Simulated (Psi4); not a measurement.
AgF (SMILES [F][Ag]), singlet, at a GFN2-xTB geometry (such geometries of metal compounds can be far from the true shape) (core potentials on Ag).

The Psi4 input:
```
memory 2 GB

molecule mol {
0 1
  Ag   -0.000000   -0.000000   -0.316785
  F     0.000000    0.000000    1.654320
}

set basis def2-svp
set reference rks
set scf_type pk
set puream true
set d_convergence 1e-8
set dft_radial_points 99
set dft_spherical_points 590

energy('pbe0')
print_variables()
```

Task: What is the computed nuclear repulsion energy (PBE0/def2-SVP (Psi4 1.11))?

Result: 45.9079 Eh

Task: Predict the number of basis functions from PBE0/def2-SVP.

Result: 45

Task: Predict the total energy from PBE0/def2-SVP.

Result: -246.5945 Eh
